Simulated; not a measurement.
`[NH2][Al]([OH])[F]` + `CB(O)F` → `[CH3][Al]([NH2])[OH]` + `OB(F)F`  (redistribution)

Isolated molecules relaxed with PBE0-D4/def2-TZVP; ΔE leaves out vibrations. CBS: MP2 limit from def2 TZ/QZ plus the TZ coupled-cluster correction, frozen cores. This one scheme is used for every species. DFT in def2-TZVPP. B3LYP here is the variant with VWN-RPA as its local correlation; programs differ in this. Each species was taken in one conformer, which may not be the lowest.

**Question.** Is it downhill or uphill in electronic energy at CCSD(T)/CBS, and by how much? (An estimate is asked.)

**Answer.** Computed: Uphill: ΔE = +55.6 kJ/mol.

**Question.** What do these levels give: LDA (SPW92), BHLYP-D4, CAM-B3LYP-D4, B3LYP, BHLYP, CAM-B3LYP, RPA@PBE/def2-TZVPP, HF/def2-SVP, CCSD/def2-SVP, SCS-MP2/def2-TZVPP, CCSD(T)/def2-TZVPP, CCSD/CBS(def2)? (Best estimate.)

**Answer.** The calculation gave: LDA (SPW92) 43.9, BHLYP-D4 52.3, CAM-B3LYP-D4 53.3, B3LYP 52.9, BHLYP 53.4, CAM-B3LYP 53.9, RPA@PBE/def2-TZVPP 51.8, HF/def2-SVP 44.5, CCSD/def2-SVP 44.4, SCS-MP2/def2-TZVPP 55.6, CCSD(T)/def2-TZVPP 52.0, CCSD/CBS(def2) 56.4 kJ/mol.

Largest T1 diagnostic among the species: 0.012.

At CCSD(T), def2-SVP lies −12.7 kJ/mol from the extrapolated value and def2-TZVPP −3.6 kJ/mol. Leaving LDA and LC-ωPBE aside and taking each functional with its dispersion term where it has one, the values, not all of them listed here, spread over 6.7 kJ/mol, from HSE06-D4 to B2PLYP. LDA lies −4.9 kJ/mol from PBE without D4.

Wall times of runs on species here (5 to 10 atoms): LC-wPBE/def2-TZVPP single point, 0.85 s on 4 threads; CCSD(T)/def2-SVP single point (4 runs), 0.7 to 3.7 s each on 2 to 4 threads; B3LYP-D4/def2-TZVPP single point (4 runs), 1.1 to 4.6 s each on 2 to 4 threads; PBE0-D4/def2-TZVP vibrational analysis (4 runs), 20 s to 2.7 min each on 2 to 4 threads. The processor was Intel Xeon Platinum 8259CL (where recorded). Some hosts were shared, so the times are rough. The program was a development build.
